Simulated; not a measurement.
Reactions of Cl2F2H3NSi2, SMILES `F[SiH2]N[Si](F)(Cl)Cl`.

Isolated molecules relaxed with PBE0-D4/def2-TZVP; ΔE leaves out vibrations. CBS: MP2 limit from def2 TZ/QZ plus the TZ coupled-cluster correction, frozen cores. This one scheme is used for every species, atoms too. Functionals use def2-TZVPP. B3LYP here is the variant with VWN-RPA as its local correlation; programs differ in this. No spin–orbit coupling; open shells (•) take unrestricted orbitals. Spin–orbit coupling would lower the free atoms: a little for Cl, F, Si. One conformer a species, not always the lowest.

```json
{"reaction": "`F[SiH2]N[Si](F)(Cl)Cl` + CH₃OH → `CO[Si](F)(Cl)Cl` + `N[SiH2]F`", "ωB97X-V (kcal/mol)": "-10.5", "MP2/CBS(def2) (kcal/mol)": "-10.2", "PBE0-D4 (kcal/mol)": "-9.3", "B3LYP-D4 (kcal/mol)": "-10.3", "CCSD(T)/CBS(def2) (kcal/mol)": "-10.0"}
{"reaction": "`F[SiH2]N[Si](F)(Cl)Cl` → 2 Cl• + 2 F• + 3 H• + N• + 2 Si•", "ωB97X-V (kcal/mol)": "907.5", "MP2/CBS(def2) (kcal/mol)": "937.7", "PBE0-D4 (kcal/mol)": "892.9", "B3LYP-D4 (kcal/mol)": "893.4", "CCSD(T)/CBS(def2) (kcal/mol)": "906.1"}
{"reaction": "`F[SiH2]N[Si](F)(Cl)Cl` + `B[SiH2][SiH3]` → `F[Si]([SiH3])(Cl)Cl` + `B[SiH2]N[SiH2]F`", "ωB97X-V (kcal/mol)": "8.8", "MP2/CBS(def2) (kcal/mol)": "9.3", "PBE0-D4 (kcal/mol)": "9.7", "B3LYP-D4 (kcal/mol)": "9.4", "CCSD(T)/CBS(def2) (kcal/mol)": "9.7"}
{"reaction": "`F[SiH2]N[Si](F)(Cl)Cl` + `O[SiH](O)O` → `O[SiH](O)O[SiH2]F` + `N[Si](F)(Cl)Cl`", "ωB97X-V (kcal/mol)": "-13.3", "MP2/CBS(def2) (kcal/mol)": "-13.2", "PBE0-D4 (kcal/mol)": "-12.3", "B3LYP-D4 (kcal/mol)": "-13.6", "CCSD(T)/CBS(def2) (kcal/mol)": "-13.3"}
{"reaction": "`F[SiH2]N[Si](F)(Cl)Cl` + `COCO` → `CO[Si](F)(Cl)Cl` + `OCN[SiH2]F`", "ωB97X-V (kcal/mol)": "-7.3", "MP2/CBS(def2) (kcal/mol)": "-7.9", "PBE0-D4 (kcal/mol)": "-7.0", "B3LYP-D4 (kcal/mol)": "-7.6", "CCSD(T)/CBS(def2) (kcal/mol)": "-7.5"}
{"reaction": "`F[SiH2]N[Si](F)(Cl)Cl` + `O[SiH3]` → `F[SiH2]O[SiH3]` + `N[Si](F)(Cl)Cl`", "ωB97X-V (kcal/mol)": "-13.9", "MP2/CBS(def2) (kcal/mol)": "-13.7", "PBE0-D4 (kcal/mol)": "-12.8", "B3LYP-D4 (kcal/mol)": "-14.0", "CCSD(T)/CBS(def2) (kcal/mol)": "-13.8"}
{"reaction": "`F[SiH2]N[Si](F)(Cl)Cl` → `[NH][Si](F)(Cl)Cl`• + `F[SiH2]`•", "ωB97X-V (kcal/mol)": "124.0", "MP2/CBS(def2) (kcal/mol)": "132.9", "PBE0-D4 (kcal/mol)": "120.0", "B3LYP-D4 (kcal/mol)": "119.1", "CCSD(T)/CBS(def2) (kcal/mol)": "126.5"}
{"reaction": "`F[SiH2]N[Si](F)(Cl)Cl` + `N=C=O` → `O=C=N[Si](F)(Cl)Cl` + `N[SiH2]F`", "ωB97X-V (kcal/mol)": "-5.6", "MP2/CBS(def2) (kcal/mol)": "-6.2", "PBE0-D4 (kcal/mol)": "-5.5", "B3LYP-D4 (kcal/mol)": "-5.7", "CCSD(T)/CBS(def2) (kcal/mol)": "-5.4"}
{"reaction": "`F[SiH2]N[Si](F)(Cl)Cl` + `C[S][AlH2]` → `CS[Si](F)(Cl)Cl` + `F[SiH2][NH][AlH2]`", "ωB97X-V (kcal/mol)": "4.3", "MP2/CBS(def2) (kcal/mol)": "3.6", "PBE0-D4 (kcal/mol)": "4.5", "B3LYP-D4 (kcal/mol)": "4.2", "CCSD(T)/CBS(def2) (kcal/mol)": "4.5"}
{"reaction": "`F[SiH2]N[Si](F)(Cl)Cl` + `[SiH3]N[SiH3]` → `F[SiH2]N([SiH3])[SiH3]` + `N[Si](F)(Cl)Cl`", "ωB97X-V (kcal/mol)": "-1.7", "MP2/CBS(def2) (kcal/mol)": "-2.2", "PBE0-D4 (kcal/mol)": "-1.9", "B3LYP-D4 (kcal/mol)": "-1.4", "CCSD(T)/CBS(def2) (kcal/mol)": "-1.9"}
```

Largest T1 diagnostic: 0.018, for `N=C=O`.

Wall-clock times of runs on species here (4 to 13 atoms): PBE0-D4/def2-TZVPP single point (23 runs), 1 to 13 s each on 2 to 4 threads; B3LYP-D4/def2-TZVPP single point (23 runs), 1.2 to 19 s each on 2 to 4 threads; wB97X-V/def2-TZVPP single point (23 runs), 3 to 25 s each on 2 to 4 threads; PBE0-D4/def2-TZVP relaxation (23 runs), 6 s to 2.8 min each on 2 to 4 threads, plus one NVIDIA H100 GPU for one of the runs; CCSD(T)/def2-TZVPP single point (23 runs), 3.2 s to 16 min each on 2 to 4 threads, plus one NVIDIA H100 GPU for 4 of the runs; PBE0-D4/def2-TZVP vibrational analysis (22 runs), 16 s to 4.8 min each on 2 to 4 threads, plus one NVIDIA H100 GPU for one of the runs. They ran on various AMD EPYC and Arm Neoverse processors (where recorded). Some hosts and some GPUs were shared with other jobs. The program was a development build.
